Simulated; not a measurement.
## Nudged elastic band run: H8OW

Input file:

```yaml
crystal:
  periodic: [false, false, false]
  atoms:
    - { symbol: W, position_ang: [-0.084968, -0.214603, 0.24144] }
    - { symbol: H, position_ang: [0.679482, -0.717007, 1.685893] }
    - { symbol: H, position_ang: [1.554343, -0.421104, 0.034291] }
    - { symbol: H, position_ang: [0.758249, 0.641536, -0.911278] }
    - { symbol: H, position_ang: [-0.820965, 1.290783, -0.096572] }
    - { symbol: H, position_ang: [-1.172858, -1.460908, -0.250364] }
    - { symbol: H, position_ang: [0.362665, -1.083931, -1.111451] }
    - { symbol: O, position_ang: [0.716998, 1.585501, 1.596707] }
    - { symbol: H, position_ang: [0.830048, 2.383708, 1.067051] }
    - { symbol: H, position_ang: [1.583506, 1.372227, 1.962681] }
basis:
  gaussian: { orbitals: def2-SVP }
hamiltonian:
  xc: pbe0
  dispersion: d4
neb:
  order_check: false
  images: 5
  f_tol: 0.03
  max_iterations: 60
  final_atoms:
    - { symbol: W, position_ang: [0.15863423, 0.32973112, -0.40785889] }
    - { symbol: H, position_ang: [0.19416158, 0.6207497, 2.89664805] }
    - { symbol: H, position_ang: [1.15021046, -0.69742827, 0.42290113] }
    - { symbol: H, position_ang: [-1.27495628, 0.83443514, 0.36129809] }
    - { symbol: H, position_ang: [-0.52008153, -0.74861092, 0.68770225] }
    - { symbol: H, position_ang: [0.28178274, -1.27003979, -0.90266666] }
    - { symbol: H, position_ang: [-0.05904492, 0.03083616, -2.06868612] }
    - { symbol: O, position_ang: [1.5553186, 1.5428845, -0.14676431] }
    - { symbol: H, position_ang: [2.39588904, 1.4471624, 0.31416742] }
    - { symbol: H, position_ang: [0.52458608, 1.28648195, 3.06165705] }
  initial_path:
    images:
      - { positions_ang: [[-0.084968, -0.214603, 0.24144], [0.679482, -0.717007, 1.685893], [1.554343, -0.421104, 0.034291], [0.758249, 0.641536, -0.911278], [-0.820965, 1.290783, -0.096572], [-1.172858, -1.460908, -0.250364], [0.362665, -1.083931, -1.111451], [0.716998, 1.585501, 1.596707], [0.830048, 2.383708, 1.067051], [1.583506, 1.372227, 1.962681]] }
      - { positions_ang: [[-0.05268933, -0.15242681, 0.16473512], [0.35448324, -0.31134608, 1.78696087], [1.59676347, -0.37413568, 0.1355769], [0.61754292, 0.96629007, -0.73324532], [-1.0999328, 0.93520539, -0.16954733], [-0.88603692, -1.53125436, -0.03363244], [0.33086914, -0.87823426, -1.28498071], [1.01972216, 1.52431437, 1.27096986], [1.27679431, 1.92152163, 1.16710664], [1.2489838, 1.27626773, 1.9144544]] }
      - { positions_ang: [[-0.02041066, -0.09025062, 0.08803024], [0.02948449, 0.09431484, 1.88802874], [1.63918394, -0.32716736, 0.2368628], [0.47683685, 1.29104414, -0.55521264], [-1.37890061, 0.57962778, -0.24252266], [-0.59921584, -1.60160072, 0.18309912], [0.29907329, -0.67253752, -1.45851042], [1.32244631, 1.46312774, 0.94523272], [1.72354062, 1.45933526, 1.26716228], [0.91446161, 1.18030846, 1.86622781]] }
      - { positions_ang: [[0.011868, -0.02807444, 0.01132536], [-0.29551427, 0.49997576, 1.98909661], [1.68160442, -0.28019904, 0.3381487], [0.33613077, 1.61579821, -0.37717996], [-1.65786841, 0.22405017, -0.31549799], [-0.31239476, -1.67194708, 0.39983068], [0.26727743, -0.46684078, -1.63204013], [1.62517047, 1.40194112, 0.61949558], [2.17028693, 0.99714889, 1.36721792], [0.57993941, 1.08434919, 1.81800121]] }
      - { positions_ang: [[0.06079008, 0.09119408, -0.12840272], [-0.13228898, 0.54023374, 2.29161376], [1.5044731, -0.41927545, 0.36639951], [-0.20089825, 1.35534386, -0.13102061], [-1.27860612, -0.10017019, 0.01890209], [-0.11433559, -1.53797798, -0.0343351], [0.15850331, -0.30094847, -1.77758879], [1.60188652, 1.44892224, 0.36407562], [2.24548763, 1.14715339, 1.01620109], [0.5614883, 1.15172678, 2.23255316]] }
      - { positions_ang: [[0.10971216, 0.2104626, -0.26813081], [0.0309363, 0.58049172, 2.5941309], [1.32734178, -0.55835186, 0.39465032], [-0.73792726, 1.0948895, 0.11513874], [-0.89934382, -0.42439055, 0.35330217], [0.08372357, -1.40400889, -0.46850088], [0.0497292, -0.13505615, -1.92313746], [1.57860256, 1.49590337, 0.10865565], [2.32068834, 1.29715789, 0.66518425], [0.54303719, 1.21910437, 2.6471051]] }
      - { positions_ang: [[0.15863423, 0.32973112, -0.40785889], [0.19416158, 0.6207497, 2.89664805], [1.15021046, -0.69742827, 0.42290113], [-1.27495628, 0.83443514, 0.36129809], [-0.52008153, -0.74861092, 0.68770225], [0.28178274, -1.27003979, -0.90266666], [-0.05904492, 0.03083616, -2.06868612], [1.5553186, 1.5428845, -0.14676431], [2.39588904, 1.4471624, 0.31416742], [0.52458608, 1.28648195, 3.06165705]] }
```

Command:

```bash
$ dft run input.yaml --threads 1 --pin off --max-ram 2048MiB --backend cpu --events-out ev --progress --plain --runs-dir out
```

Output, in part (warnings, iteration lines):

```
NEB end point (image 0): max|allowed force component| = 1.932e-2 eV/Å (the criterion of neb.relax_end_points is 1.000e-2)
NEB end point (image 6): max|allowed force component| = 1.074e-2 eV/Å (the criterion of neb.relax_end_points is 1.000e-2)
NEB iter   1: max|band force component| = 1.490e2 eV/Å  barrier→ = 29.0572 eV  barrier← = 29.6469 eV  Δτ_max = 0.1998 Å  (294 SCF iters)
NEB iter   2: max|band force component| = 6.792e1 eV/Å  barrier→ = 14.9837 eV  barrier← = 15.5734 eV  Δτ_max = 0.2000 Å  (192 SCF iters)
NEB iter   3: max|band force component| = 3.418e1 eV/Å  barrier→ = 6.7480 eV  barrier← = 7.3378 eV  Δτ_max = 0.2000 Å  (172 SCF iters)
NEB iter   4: max|band force component| = 1.911e1 eV/Å  barrier→ = 2.4343 eV  barrier← = 3.0240 eV  Δτ_max = 0.2000 Å  (179 SCF iters)
NEB iter   5: max|band force component| = 7.737e0 eV/Å  barrier→ = 2.0085 eV  barrier← = 2.5983 eV  Δτ_max = 0.2000 Å  (160 SCF iters)
NEB iter   6: max|band force component| = 5.055e0 eV/Å  barrier→ = 2.1033 eV  barrier← = 2.6931 eV  Δτ_max = 0.2000 Å  (171 SCF iters)
NEB iter   7: max|band force component| = 4.201e0 eV/Å  barrier→ = 1.7592 eV  barrier← = 2.3490 eV  Δτ_max = 0.1022 Å  (163 SCF iters)
NEB iter   8: max|band force component| = 2.931e0 eV/Å  barrier→ = 1.8701 eV  barrier← = 2.4599 eV  Δτ_max = 0.0510 Å  (164 SCF iters)
NEB iter   9: max|band force component| = 2.166e0 eV/Å  barrier→ = 1.8714 eV  barrier← = 2.4612 eV  Δτ_max = 0.0509 Å  (162 SCF iters)
NEB iter  10: max|band force component| = 1.326e0 eV/Å  barrier→ = 1.8847 eV  barrier← = 2.4745 eV  Δτ_max = 0.0992 Å  (160 SCF iters)
NEB iter  11: max|band force component| = 8.406e-1 eV/Å  barrier→ = 1.7927 eV  barrier← = 2.3825 eV  Δτ_max = 0.0991 Å  (177 SCF iters)
NEB iter  12: max|band force component| = 1.016e0 eV/Å  barrier→ = 1.5205 eV  barrier← = 2.1102 eV  Δτ_max = 0.0997 Å  (167 SCF iters)
NEB iter  13: max|band force component| = 1.216e0 eV/Å  barrier→ = 1.2876 eV  barrier← = 1.8774 eV  Δτ_max = 0.0505 Å  (159 SCF iters)
NEB iter  14: max|band force component| = 9.050e-1 eV/Å  barrier→ = 1.1199 eV  barrier← = 1.7097 eV  Δτ_max = 0.0504 Å  (159 SCF iters)
NEB iter  15: max|band force component| = 9.137e-1 eV/Å  barrier→ = 0.9565 eV  barrier← = 1.5462 eV  Δτ_max = 0.0994 Å  (155 SCF iters)
NEB iter  16: max|band force component| = 1.005e0 eV/Å  barrier→ = 0.6630 eV  barrier← = 1.2528 eV  Δτ_max = 0.2000 Å  (159 SCF iters)
NEB iter  17: max|band force component| = 8.334e-1 eV/Å  barrier→ = 0.6024 eV  barrier← = 1.1921 eV  Δτ_max = 0.2000 Å  (156 SCF iters)
NEB iter  18: max|band force component| = 6.496e-1 eV/Å  barrier→ = 0.7088 eV  barrier← = 1.2986 eV  Δτ_max = 0.2000 Å  (166 SCF iters)
NEB iter  19: max|band force component| = 7.456e-1 eV/Å  barrier→ = 0.7605 eV  barrier← = 1.3503 eV  Δτ_max = 0.1056 Å  (163 SCF iters)
NEB iter  20: max|band force component| = 7.917e-1 eV/Å  barrier→ = 0.7646 eV  barrier← = 1.3544 eV  Δτ_max = 0.1028 Å  (151 SCF iters)
NEB iter  21: max|band force component| = 7.884e-1 eV/Å  barrier→ = 0.7669 eV  barrier← = 1.3567 eV  Δτ_max = 0.1010 Å  (153 SCF iters)
NEB iter  22: max|band force component| = 7.920e-1 eV/Å  barrier→ = 0.7644 eV  barrier← = 1.3541 eV  Δτ_max = 0.1005 Å  (153 SCF iters)
NEB iter  23: max|band force component| = 7.499e-1 eV/Å  barrier→ = 0.7558 eV  barrier← = 1.3455 eV  Δτ_max = 0.1010 Å  (153 SCF iters)
NEB iter  24: max|band force component| = 7.978e-1 eV/Å  barrier→ = 0.7292 eV  barrier← = 1.3190 eV  Δτ_max = 0.1008 Å  (150 SCF iters)
NEB iter  25: max|band force component| = 8.292e-1 eV/Å  barrier→ = 0.6846 eV  barrier← = 1.2744 eV  Δτ_max = 0.1008 Å  (149 SCF iters)
NEB iter  26: max|band force component| = 8.227e-1 eV/Å  barrier→ = 0.6369 eV  barrier← = 1.2267 eV  Δτ_max = 0.2000 Å  (150 SCF iters)
NEB iter  27: max|band force component| = 1.037e0 eV/Å  barrier→ = 0.6813 eV  barrier← = 1.2711 eV  Δτ_max = 0.2000 Å  (153 SCF iters)
NEB iter  28: max|band force component| = 1.473e0 eV/Å  barrier→ = 0.8504 eV  barrier← = 1.4402 eV  Δτ_max = 0.0995 Å  (158 SCF iters)
NEB iter  29: max|band force component| = 1.256e0 eV/Å  barrier→ = 0.9759 eV  barrier← = 1.5657 eV  Δτ_max = 0.0986 Å  (148 SCF iters)
NEB iter  30: max|band force component| = 8.938e-1 eV/Å  barrier→ = 1.0905 eV  barrier← = 1.6803 eV  Δτ_max = 0.1012 Å  (149 SCF iters)
NEB iter  31: max|band force component| = 8.086e-1 eV/Å  barrier→ = 1.2108 eV  barrier← = 1.8006 eV  Δτ_max = 0.1015 Å  (150 SCF iters)
NEB iter  32: max|band force component| = 8.107e-1 eV/Å  barrier→ = 1.3560 eV  barrier← = 1.9457 eV  Δτ_max = 0.1029 Å  (151 SCF iters)
NEB iter  33: max|band force component| = 1.022e0 eV/Å  barrier→ = 1.4586 eV  barrier← = 2.0484 eV  Δτ_max = 0.1012 Å  (147 SCF iters)
NEB iter  34: max|band force component| = 1.043e0 eV/Å  barrier→ = 1.4238 eV  barrier← = 2.0136 eV  Δτ_max = 0.2000 Å  (150 SCF iters)
NEB iter  35: max|band force component| = 1.104e0 eV/Å  barrier→ = 1.1207 eV  barrier← = 1.7105 eV  Δτ_max = 0.1009 Å  (154 SCF iters)
NEB iter  36: max|band force component| = 8.715e-1 eV/Å  barrier→ = 1.0891 eV  barrier← = 1.6788 eV  Δτ_max = 0.1015 Å  (147 SCF iters)
NEB iter  37: max|band force component| = 8.756e-1 eV/Å  barrier→ = 1.1986 eV  barrier← = 1.7883 eV  Δτ_max = 0.0996 Å  (149 SCF iters)
NEB iter  38: max|band force component| = 1.032e0 eV/Å  barrier→ = 1.3701 eV  barrier← = 1.9599 eV  Δτ_max = 0.0992 Å  (148 SCF iters)
NEB iter  39: max|band force component| = 9.883e-1 eV/Å  barrier→ = 1.5301 eV  barrier← = 2.1199 eV  Δτ_max = 0.1012 Å  (148 SCF iters)
NEB iter  40: max|band force component| = 1.072e0 eV/Å  barrier→ = 1.8213 eV  barrier← = 2.4110 eV  Δτ_max = 0.0997 Å  (156 SCF iters)
NEB iter  41: max|band force component| = 1.168e0 eV/Å  barrier→ = 2.0939 eV  barrier← = 2.6836 eV  Δτ_max = 0.1002 Å  (149 SCF iters)
NEB iter  42: max|band force component| = 1.215e0 eV/Å  barrier→ = 2.2614 eV  barrier← = 2.8512 eV  Δτ_max = 0.1009 Å  (152 SCF iters)
NEB iter  43: max|band force component| = 1.515e0 eV/Å  barrier→ = 2.4264 eV  barrier← = 3.0162 eV  Δτ_max = 0.0997 Å  (153 SCF iters)
NEB iter  44: max|band force component| = 1.476e0 eV/Å  barrier→ = 2.5309 eV  barrier← = 3.1206 eV  Δτ_max = 0.2000 Å  (154 SCF iters)
NEB iter  45: max|band force component| = 1.803e0 eV/Å  barrier→ = 2.5569 eV  barrier← = 3.1467 eV  Δτ_max = 0.2000 Å  (164 SCF iters)
NEB iter  46: max|band force component| = 1.535e0 eV/Å  barrier→ = 2.4390 eV  barrier← = 3.0287 eV  Δτ_max = 0.2000 Å  (162 SCF iters)
NEB iter  47: max|band force component| = 1.900e0 eV/Å  barrier→ = 2.6653 eV  barrier← = 3.2551 eV  Δτ_max = 0.0998 Å  (167 SCF iters)
NEB iter  48: max|band force component| = 1.250e0 eV/Å  barrier→ = 2.6905 eV  barrier← = 3.2803 eV  Δτ_max = 0.1004 Å  (152 SCF iters)
NEB iter  49: max|band force component| = 9.965e-1 eV/Å  barrier→ = 2.4753 eV  barrier← = 3.0650 eV  Δτ_max = 0.2000 Å  (160 SCF iters)
NEB iter  50: max|band force component| = 1.504e0 eV/Å  barrier→ = 2.0418 eV  barrier← = 2.6315 eV  Δτ_max = 0.1966 Å  (150 SCF iters)
NEB iter  51: max|band force component| = 2.187e0 eV/Å  barrier→ = 1.3946 eV  barrier← = 1.9844 eV  Δτ_max = 0.1018 Å  (158 SCF iters)
NEB iter  52: max|band force component| = 1.504e0 eV/Å  barrier→ = 1.0561 eV  barrier← = 1.6458 eV  Δτ_max = 0.1015 Å  (160 SCF iters)
NEB iter  53: max|band force component| = 1.462e0 eV/Å  barrier→ = 0.7076 eV  barrier← = 1.2974 eV  Δτ_max = 0.2000 Å  (159 SCF iters)
NEB iter  54: max|band force component| = 3.581e0 eV/Å  barrier→ = 0.6400 eV  barrier← = 1.2298 eV  Δτ_max = 0.1030 Å  (158 SCF iters)
NEB iter  55: max|band force component| = 6.502e-1 eV/Å  barrier→ = 0.2080 eV  barrier← = 0.7978 eV  Δτ_max = 0.2000 Å  (155 SCF iters)
NEB iter  56: max|band force component| = 7.698e-1 eV/Å  barrier→ = 0.3261 eV  barrier← = 0.9159 eV  Δτ_max = 0.1021 Å  (157 SCF iters)
NEB iter  57: max|band force component| = 6.293e-1 eV/Å  barrier→ = 0.2855 eV  barrier← = 0.8753 eV  Δτ_max = 0.0973 Å  (155 SCF iters)
NEB iter  58: max|band force component| = 5.579e-1 eV/Å  barrier→ = 0.2845 eV  barrier← = 0.8742 eV  Δτ_max = 0.1007 Å  (155 SCF iters)
NEB iter  59: max|band force component| = 8.017e-1 eV/Å  barrier→ = 0.3168 eV  barrier← = 0.9066 eV  Δτ_max = 0.0499 Å  (151 SCF iters)
NEB iter  60: max|band force component| = 4.198e-1 eV/Å  barrier→ = 0.2396 eV  barrier← = 0.8293 eV  CI = image 1  Δτ_max = 0.1026 Å  (139 SCF iters)
Error: NEB band did not converge after 60 iterations: max|band force component| = 4.20e-1 eV/Å (threshold 3.0e-2); raise `neb.max_iterations` in a new run, which can start from the last band evaluated (`neb.initial_path`, with `crystal.atoms` and `neb.final_atoms` set to its first and last images), …
```

It did not converge within its limit. The band didn't meet its force threshold, so its energies are provisional: the largest band force was still 0.42 eV/Å, and over the last iterations the top moved between 0.24 and 0.32 eV. Neighbouring images lie up to 4.3 Å apart, so the band is torn or far too coarse. Inner images lie below an end point, which means an intermediate or an end that isn't the lowest structure nearby. The orbitals stay closed-shell, which can raise the energy where a bond breaks towards radicals; this wasn't checked here.

Final band (atoms are numbered from 1 in the order of the input):

```json
{"image": "0", "path coordinate (Å)": "0.00", "energy (kcal/mol)": "0.0", "W1–H2 (Å)": "1.71", "O8–H10 (Å)": "0.96", "H2–H10 (Å)": "2.29"}
{"image": "1", "path coordinate (Å)": "4.29", "energy (kcal/mol)": "5.5", "W1–H2 (Å)": "1.71", "O8–H10 (Å)": "0.96", "H2–H10 (Å)": "2.20"}
{"image": "2", "path coordinate (Å)": "8.57", "energy (kcal/mol)": "-2.9", "W1–H2 (Å)": "1.75", "O8–H10 (Å)": "2.51", "H2–H10 (Å)": "2.00"}
{"image": "3", "path coordinate (Å)": "12.81", "energy (kcal/mol)": "-25.9", "W1–H2 (Å)": "1.82", "O8–H10 (Å)": "3.07", "H2–H10 (Å)": "1.56"}
{"image": "4", "path coordinate (Å)": "17.05", "energy (kcal/mol)": "-21.4", "W1–H2 (Å)": "3.30", "O8–H10 (Å)": "3.75", "H2–H10 (Å)": "0.76"}
{"image": "5", "path coordinate (Å)": "21.29", "energy (kcal/mol)": "-13.9", "W1–H2 (Å)": "4.11", "O8–H10 (Å)": "3.03", "H2–H10 (Å)": "0.76"}
{"image": "6", "path coordinate (Å)": "25.53", "energy (kcal/mol)": "-13.6", "W1–H2 (Å)": "3.32", "O8–H10 (Å)": "3.38", "H2–H10 (Å)": "0.76"}
```

Time of the run: 15 min on 1 thread of Intel(R) Xeon(R) Platinum 8488C (Sapphire Rapids), with other jobs on the host, peak memory 0.18 GiB.
